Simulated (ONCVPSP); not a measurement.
## Tb: ONCV pseudisation with PBEsol, scalar-relativistic reference atom.

Input for ONCVPSP 4.0.1:

```
# ATOM AND REFERENCE CONFIGURATION
# atsym  z   nc   nv     iexc    psfile
  Tb 65.00   10    4  -116133      upf
#
#   n    l    f
    1    0    2.00
    2    0    2.00
    2    1    6.00
    3    0    2.00
    3    1    6.00
    3    2   10.00
    4    0    2.00
    4    1    6.00
    4    2   10.00
    5    0    2.00
    4    3    9.00
    5    1    6.00
    5    2    0.50
    6    0    1.50
#
# PSEUDOPOTENTIAL AND OPTIMIZATION
# lmax
    3
#
#   l,   rc,      ep,       ncon, nbas, qcut
    0    3.00    0.00    4    9    2.80
    1    2.60    0.00    3    7    6.50
    2    3.45    0.00    4    7    4.30
    3    0.80    0.00    4    8   25.00
#
# LOCAL POTENTIAL
# lloc, lpopt,  rc(5),   dvloc0
    4    5    0.75    0.00
#
# VANDERBILT-KLEINMAN-BYLANDER PROJECTORs
# l, nproj, debl
    0    2    2.50
    1    3    1.50
    2    2    1.00
    3    2    1.90
#
# MODEL CORE CHARGE
# icmod, fcfact, rcfact
    3    1.75    1.40
#
# LOG DERIVATIVE ANALYSIS
# epsh1, epsh2, depsh
   -2.00    5.00    0.02
#
# OUTPUT GRID
# rlmax, drl
    6.00    0.01
#
# TEST CONFIGURATIONS
# ncnf
    4
# nvcnf
#   n    l    f
    4
    4    3    9.00
    5    1    6.00
    5    2    0.00
    6    0    2.00
#
    4
    4    3    9.00
    5    1    6.00
    5    2    0.00
    6    0    1.00
#
    4
    4    3    9.00
    5    1    6.00
    5    2    0.00
    6    0    0.00
#
    5
    4    3    9.00
    5    1    6.00
    5    2    0.00
    6    0    0.00
    6    1    2.00
#
```

Command:

```bash
oncvpsp.x < Tb.dat > Tb.out
```

Output (shortened: citation, most of the input echo, consistency checks and plot data are left out):

```
ONCVPSP  (Optimized Norm-Conservinng Vanderbilt PSeudopotential)
scalar-relativistic version 4.0.1

LXC   Exchange
LXC     Perdew, Burke & Ernzerhof SOL (GGA)
LXC   Correlation
LXC     Perdew, Burke & Ernzerhof SOL (GGA)

sratom123: lschfb convergence ERROR n,l,iter=   4   3   4
```

The run stopped because the all-electron bound-state solver failed for one shell.

The run took about 0.06 s on one core of a shared server CPU.
